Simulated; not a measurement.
Consider the formal exchange of groups at the Si–O bond: `C[SiH2][O][ZnH]` + `FCOC(F)(F)F` → `C[SiH2]OC(F)(F)F` + `FC[O][ZnH]`.

Program: an electronic-structure code. Geometries: PBE0-D4/def2-TZVP. ΔE: electronic, gas phase. CCSD(T)/CBS adds triple-zeta CCSD(T) − MP2 to the extrapolated MP2 energy (def2 sets, frozen cores). DFT in def2-TZVPP. B3LYP here is the variant with VWN-RPA as its local correlation; programs differ in this. Scalar relativity is left out up to krypton. Each species was taken in one conformer, which may not be the lowest.

```json
{"level": "B3LYP-D4", "ΔE (kJ/mol)": "-6.2"}
{"level": "SCS-MP2/def2-TZVPP", "ΔE (kJ/mol)": "0.7"}
```

**Question.** What does CCSD(T)/CBS give? (Estimate.)

**Answer.** The calculation gave: -2.5 kJ/mol. The listed levels differ from it by -3.7, 3.2 kJ/mol.

Largest T1 diagnostic among the species: 0.016.

CCSD(T)/CBS has its own doubt, a few kJ/mol, so smaller differences from it don't rank the levels.

Wall-clock times of runs on species here: CCSD(T)/def2-TZVPP single point (2 runs), 17 s to 5 min each. They ran on 2 to 4 threads of Arm Neoverse V1 (where recorded), plus one NVIDIA H100 GPU for one of the runs. Some shared hosts and GPUs; development build.
